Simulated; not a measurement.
Isoelectronic series with 68 electrons, all held in the configuration [Xe] 4f14, which need not be the ground one along the series. Calculated with a radial shooting solver on a logarithmic mesh with Libxc functionals: scalar-relativistic Kohn-Sham, r2SCAN, spin-polarised, spherical densities, finite nucleus; meta-GGA in the generalised Kohn-Sham scheme; Fermi nuclear charge, rms radius of each element as measured or else 0.836 A^(1/3) + 0.57 fm. Total energies (hartree) and orbital eigenvalues (eV) (* marks an orbital that is empty in some or all of the ions):

ion,E (hartree),5d*,4f,5p,5s
Re7+,-16680.5243,-88.6360,-138.9716,-139.7220,-180.9118
Ir9+,-17806.0629,-129.4633,-204.1137,-188.8347,-236.3004
Au11+,-18976.6015,-175.5666,-277.4667,-243.3341,-297.6291
Tl13+,-20192.9719,-226.7512,-358.6674,-303.0766,-364.7903
Bi15+,-21456.0925,-282.8885,-447.4705,-367.9754,-437.7504
At17+,-22767.0439,-343.8890,-543.7008,-437.9778,-516.5235
Fr19+,-24126.5186,-409.6893,-647.2306,-513.0546,-601.1432
Ac21+,-25536.5401,-480.2416,-757.9586,-593.1903,-691.7025
Pa23+,-26997.8072,-555.5124,-875.8100,-678.3835,-788.2763
Np25+,-28511.8284,-635.4767,-1000.723,-768.6407,-890.9781
Am27+,-30079.5166,-720.1174,-1132.651,-863.9772,-999.9145
Bk29+,-31704.7183,-809.4188,-1271.545,-964.4083,-1115.313
Es31+,-33387.1000,-903.3761,-1417.378,-1069.963,-1237.264
Md33+,-35129.3445,-1001.984,-1570.120,-1180.670,-1365.978
Db37+,-38802.8471,-1213.146,-1896.233,-1417.676,-1644.584
Bh39+,-40739.5318,-1325.704,-2069.565,-1544.051,-1794.987

Estimate the row of Lr35+.

Answer. E (hartree) -36933.5486; 5d* -1105.241; 4f -1729.746; 5p -1296.563; 5s -1501.663.

Cost: 17 timed runs behind this needed 0.31 to 0.34 s of wall time each (median 0.33 s), on one thread (processor not recorded).
